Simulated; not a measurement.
Four-centre ligand exchange

Start structure (CH7BSe, singlet), relaxed at PBE0-D4/def2-TZVP:

B1  (0.477, 0.740, -0.034)
C2  (-1.005, 0.398, -0.504)
H3  (0.611, 1.468, 0.925)
H4  (1.310, 0.937, -0.891)
H5  (1.052, -2.053, -0.158)
Se6  (1.396, -1.022, 0.836)
H7  (-1.055, -0.371, -1.283)
H8  (-1.667, 0.092, 0.312)
H9  (-1.445, 1.304, -0.936)
H10  (0.326, -1.493, 1.733)
(Å)

The step: CH₅B ([BH2][CH3]) + H₂Se → BH₃Se ([BH2][SeH]) + CH₄; bonds formed: C2–H5; dative contacts that become bonds: B1–Se6; bonds broken: B1–C2, H5–Se6. Computed with an electronic-structure code (basis: def2-TZVPP and def2-QZVPP); correlated methods freeze the cores. Filled d shells of the heavier atoms are correlated. The def2 sets are not built for correlating such inner shells, so the correlated values are less sure here. Extrapolation: Hartree–Fock as exp(−7.88 √X), correlation as X^−2.97. Energies below are by CCSD(T) at an estimated basis limit (MP2 extrapolated from triple and quadruple zeta, plus CCSD(T) − MP2 in triple zeta).

Problem. What are the electronic barrier and the energy of the step, from the start structure to the end structure? (Judge from chemistry; the value comes from the calculation.)

Solution. The calculation gives: Barrier 88.0 kJ/mol; step energy -66.2 kJ/mol (downhill); reverse barrier, their difference, 154.2 kJ/mol. Barrier and step energy count from the start structure, the reverse barrier from the end structure.

The saddle point: One imaginary mode of 819i cm⁻¹.
```json
{"pair": "B1–Se6", "start (Å)": "2.17", "saddle (Å)": "2.20", "end (Å)": "1.90"}
{"pair": "C2–H5", "start (Å)": "3.22", "saddle (Å)": "1.48", "end (Å)": "1.09"}
{"pair": "B1–C2", "start (Å)": "1.59", "saddle (Å)": "1.72", "end (Å)": "3.51"}
{"pair": "H5–Se6", "start (Å)": "1.47", "saddle (Å)": "1.74", "end (Å)": "3.72"}
```

Zero-point energy (harmonic, PBE0-D4): ZPE is 195.8 kJ/mol at the start and 192.7 kJ/mol at the saddle, so the barrier goes from 88.0 to 84.9 kJ/mol.

T1 diagnostic: at most 0.012.

Labels in which every atom is bracketed show which atoms are joined, not bond orders.

For scale, one of the runs: CCSD(T)/def2-TZVPP, 208 basis functions (an equivalent command: `dft run in.yaml --threads 4`). Hardware: 4 CPU threads, shared host. Wall time 69 s; peak host memory 2.9 GiB.
